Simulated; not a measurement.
PBE against PBE0 for C2H12Si3 (SMILES C[Si@@H]([SiH3])C[SiH3]), multiplicity 1. Each level is taken at its own relaxed geometries (where no basis is named, def2-TZVP; DFT functionals carry a dispersion term only where D3 is named).

The structure compared is the lowest at PBE0 among those that both levels reach and that pass the checks made (modes over 15 cm⁻¹, clear bonding, no singlet with degenerate open orbitals and, where defined, T1 under 0.022 for singlets or 0.03 for open shells and <S²> within 0.1 of the pure value). Its geometry at PBE0:

```xyz
17

C     -0.8937     0.8867     1.4955
Si     0.4298     0.4680     0.2317
Si     2.3674    -0.3134     1.3023
C     -0.1833    -0.8131    -1.0054
Si    -1.6002    -0.2574    -2.0966
H     -0.5288     1.6353     2.2024
H     -1.7874     1.2871     1.0109
H     -1.1860     0.0007     2.0648
H      0.7962     1.7073    -0.5174
H      3.4310    -0.6316     0.3085
H      2.9088     0.6974     2.2537
H      2.0771    -1.5568     2.0726
H     -0.4860    -1.7155    -0.4624
H      0.6510    -1.1013    -1.6545
H     -2.7858     0.1107    -1.2755
H     -1.1997     0.9326    -2.8945
H     -2.0104    -1.3369    -3.0360
```
Charge 0, spin multiplicity 1.

```tsv
quantity	PBE	PBE0	PBE − PBE0
C[Si@@H]([SiH3])C[SiH3] (C1) above C[Si@@H]([SiH3])C[SiH3] (C1) [another conformation, Si–C–Si–Si torsions 58° against 173°] (kcal/mol)	0.4	0.3	0.0
C[Si@@H]([SiH3])C[SiH3] (C1) above C[Si@@H]([SiH3])C[SiH3] (C1) [another conformation, C–Si–C–Si torsions 178° against 64°] (kcal/mol)	0.2	0.2	0.0
mean C–H bond (Å)	1.101	1.094	+0.007
mean C–Si bond (Å)	1.890	1.878	+0.012
mean Si–H bond (Å)	1.499	1.490	+0.009
mean Si–Si bond (Å)	2.356	2.348	+0.009
highest mode (cm⁻¹)	3056	3137	-81
harmonic zero-point energy (kcal/mol)	74.51	76.75	-2.24
```

Energy differences are electronic, without zero-point terms. The ab initio and DFT runs are restricted. Only some starts were tried; other isomers or loose complexes may lie lower. Modes are matched by rank, not by symmetry. 

PBE0 is itself an approximate functional, so these are differences between two approximations. Differences are taken before rounding.
Bonds are judged by distance (1.2 times the sum of covalent radii, 1.32 for bridging hydrogen, 1.5 where pieces are held stiffly; atoms across a flat four-ring of two O, N, S or halogen bridges, and doubly bridged s-block atoms, are not joined).
